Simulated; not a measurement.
A structure drawn as `N[Si](N)(F)CF`, with this starting geometry:

```xyz
12

N    -0.9729   -1.4280    0.3127
Si    0.0962   -0.1275    0.3219
N     0.9082   -0.6619   -1.0325
F     1.1325   -0.2468    1.4809
C    -0.6585    1.5541    0.2555
F     0.3063    2.4686   -0.1357
H    -0.4638   -2.1725    0.8273
H    -1.0467   -1.7009   -0.6013
H     1.6730   -1.3081   -0.7573
H     1.4712    0.1447   -1.4210
H    -0.9993    1.8595    1.2261
H    -1.4464    1.6188   -0.4767
```

Charge 0, multiplicity 1.

(1) Relax it with the program at PBE-D4/def2-SVP and then PBE0-D4/def2-TZVP. Is the drawn bonding still there?

(2) Give the relaxed structure. (Estimate.)

Atoms count as bonded under 1.1 times the sum of their covalent radii (H–H under 0.85 Å, pairs among N, O and F under 1.55 Å), and a drawn bond as lost past 1.3 times.

Results:

(1) Yes, every drawn bond is still there and no new one forms.

(2) Computed: 
Z-matrix (Å, degrees):
```
Si
N 1 1.692
F 1 1.604 2 116.0
N 1 1.695 2 110.2 3 -117.4
C 1 1.885 2 105.5 3 117.1
H 2 1.007 1 119.6 3 -85.4
H 2 1.006 1 122.1 3 65.4
H 4 1.004 1 123.3 2 -43.8
H 4 1.005 1 122.6 2 147.1
F 5 1.399 1 110.4 2 -42.2
H 5 1.095 1 111.9 2 -162.5
H 5 1.095 1 111.0 2 77.1
```
All modes are real.

Wall-clock times of runs on this molecule (12 atoms): PBE0-D4/def2-SVP single point, 2.1 s; PBE0-D4/def2-TZVP relaxation, 2.9 min; PBE0-D4/def2-TZVP vibrational analysis, 5.9 min. They ran on 4 threads of Arm Neoverse N1 or Intel Xeon at 2.5 GHz. The hosts were shared, and the program was a development build.
